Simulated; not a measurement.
Species: Ni XVIII. Configuration: [Ne] 3s1. Calculated with a radial shooting solver on a logarithmic mesh with Libxc functionals: scalar-relativistic Kohn-Sham, r2SCAN, spin-unpolarised, spherical densities, finite nucleus; meta-GGA in the generalised Kohn-Sham scheme; Fermi nuclear charge, rms radius 3.7757 fm.

Local quantities along the radius. ELF = 1/(1 + alpha^2) is the electron localisation function; alpha = (tau - tau_W)/tau_unif compares the Pauli kinetic energy density with that of the uniform gas; r v_xc is r times the local exchange-correlation potential (hartree bohr, multiplicative part alone); s = |grad rho|/(2 (3 pi^2)^(1/3) rho^(4/3)) is the reduced gradient. tau is taken from the large components.

| r (bohr) | ELF | alpha | r v_xc | s |
|---|---|---|---|---|
| 0.003472 | 1.000 | 0.01625 | -0.1299 | 0.4602 |
| 0.004343 | 1.000 | 0.01713 | -0.1516 | 0.4523 |
| 0.005434 | 1.000 | 0.01842 | -0.1779 | 0.4492 |
| 0.006798 | 1.000 | 0.02031 | -0.2092 | 0.4507 |
| 0.008437 | 0.999 | 0.02294 | -0.2447 | 0.4568 |
| 0.01056 | 0.999 | 0.02696 | -0.2873 | 0.4683 |
| 0.01321 | 0.999 | 0.03308 | -0.3357 | 0.4860 |
| 0.01652 | 0.998 | 0.04281 | -0.3894 | 0.5112 |
| 0.02067 | 0.997 | 0.05917 | -0.4473 | 0.5458 |
| 0.02565 | 0.992 | 0.08715 | -0.5059 | 0.5902 |
| 0.03209 | 0.980 | 0.1427 | -0.5694 | 0.6492 |
| 0.04015 | 0.937 | 0.2582 | -0.6362 | 0.7196 |
| 0.05023 | 0.795 | 0.5078 | -0.6690 | 0.7847 |
| 0.06234 | 0.513 | 0.9750 | -0.5504 | 0.7923 |
| 0.07799 | 0.291 | 1.560 | -0.5645 | 0.6584 |
| 0.09758 | 0.295 | 1.546 | -0.6879 | 0.4207 |
| 0.1221 | 0.509 | 0.9821 | -0.8268 | 0.2962 |
| 0.1527 | 0.750 | 0.5773 | -0.9620 | 0.3397 |
| 0.1895 | 0.853 | 0.4153 | -1.006 | 0.4722 |
| 0.2371 | 0.866 | 0.3938 | -1.034 | 0.6868 |
| 0.2967 | 0.756 | 0.5678 | -0.9651 | 1.016 |
| 0.3712 | 0.311 | 1.487 | -0.3996 | 1.433 |
| 0.4606 | 0.072 | 3.582 | -0.5064 | 1.444 |
| 0.5763 | 0.177 | 2.158 | -0.6773 | 1.182 |
| 0.721 | 0.787 | 0.5196 | -0.6269 | 1.767 |
| 0.902 | 0.982 | 0.1349 | -0.4221 | 3.432 |
| 1.128 | 0.998 | 0.04307 | -0.05783 | 7.794 |
| 1.401 | 1.000 | 0.01851 | 1.200 | 21.17 |
| 1.752 | 1.000 | 0.01003 | 1.015 | 79.70 |

On this mesh the ELF has minima near r = 0.087, 0.46 bohr, which separate the shells, and maxima near 0.21 (0.87).

Timing: the run behind this took 0.09 s of wall time on one thread of Intel Xeon Platinum 8259CL. The host was shared with other jobs.
